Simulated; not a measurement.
Program: an electronic-structure code.

The input (input.yaml):

```yaml
crystal:
  periodic: [false, false, false]
  atoms:
    - { symbol: C, position_ang: [-0.298197, -2.216132, -0.363957] }
    - { symbol: Si, position_ang: [1.178052, -1.027007, -0.617746] }
    - { symbol: F, position_ang: [2.253023, -1.748671, -1.764243] }
    - { symbol: B, position_ang: [0.542187, 0.782858, -1.308497] }
    - { symbol: F, position_ang: [0.355725, 0.950554, -2.670262] }
    - { symbol: P, position_ang: [0.340402, 2.326812, -0.179747] }
    - { symbol: Si, position_ang: [-0.816082, 1.619194, 1.701153] }
    - { symbol: H, position_ang: [-0.983676, -1.815094, 0.403829] }
    - { symbol: H, position_ang: [0.056488, -3.205207, -0.029576] }
    - { symbol: H, position_ang: [-0.860949, -2.345877, -1.302651] }
    - { symbol: H, position_ang: [1.958807, -0.896313, 0.680937] }
    - { symbol: H, position_ang: [-0.641741, 3.124389, -0.890053] }
    - { symbol: H, position_ang: [-2.196153, 1.07828, 1.392198] }
    - { symbol: H, position_ang: [0.020676, 0.531119, 2.332318] }
    - { symbol: H, position_ang: [-0.930462, 2.790194, 2.645598] }
basis:
  gaussian: { orbitals: "6-31G" }
hamiltonian:
  xc: pbe
md:
  timestep: 0.5
  n_steps: 25
  ensemble: nve
  temperature: 300.0
  initial_velocities: maxwell_boltzmann
  seed: 214221
  temperature_schedule: [{ n_steps: 10, end_temperature: 100.0 }]
scf:
  lower_state_search: "off"
```

Launched with:

```bash
$ dft run input.yaml --threads 2 --pin off --max-ram 3072MiB --backend cpu --events-out ev --progress --plain --runs-dir out
```

What does the program answer?

The input was rejected before any iteration.

```
Error: invalid value for `md.temperature_schedule`: only applies to ensemble: nvt_langevin, nvt_nose_hoover or npt_langevin, whose set-point it moves — drop it or switch ensemble
```

The PBE/6-31G dynamics run behind this (15 atoms in its input) lasted 0.04 s of wall time on 2 threads of Arm Neoverse N1. The host was shared, so the time is rough. The program was a development build.
